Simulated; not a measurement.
Program: an electronic-structure code. Geometries: PBE0-D4/def2-TZVP. ΔE: electronic, gas phase. CCSD(T)/CBS is the MP2 limit (def2-TZVPP, def2-QZVPP) plus CCSD(T) − MP2 in def2-TZVPP, frozen cores. Functionals use def2-TZVPP. For Ge, Se outer-core shells are correlated without core-valence functions, which leaves a few kJ/mol of doubt a bond. Scalar relativity is left out up to krypton. One conformer a species, not always the lowest.

Consider the ligand exchange at the Si–C bond: `N[SiH2]C(=O)[SeH]` + `[NH2][GeH2][NH2]` → `N[SiH2][NH][GeH2][NH2]` + `O=C[SeH]`.

CCSD(T)/CBS gives -70.7 kJ/mol.

Problem. Another level gave -66.8 kJ/mol. Which?
A. SCS-MP2/def2-TZVPP
B. PBE0-D4/def2-TZVPP
C. ωB97M-V/def2-TZVPP
D. PBE/def2-TZVPP

Solution. B. PBE0-D4 -66.8, SCS-MP2/def2-TZVPP -76.9, PBE -59.2, ωB97M-V -72.3 kJ/mol.

Largest T1 diagnostic among the species: 0.015.

In def2-TZVPP, CCSD(T) changes the Hartree–Fock value by +11.2 kJ/mol (the triples alone add +2.9 kJ/mol) and MP2 changes it by +8.9 kJ/mol. From PBE to PBE0 (25 % exact exchange), in def2-TZVPP and without D4, ΔE moves by −7.2 kJ/mol.

CCSD(T)/CBS has its own doubt, a few kJ/mol and more with outer-core shells, so smaller differences from it don't rank the levels.

Wall-clock times of runs on species here: PBE0-D4/def2-TZVP vibrational analysis (2 runs), 41 to 69 s each. They ran on 2 threads of Arm Neoverse N1 (where recorded). Some shared hosts; development build.
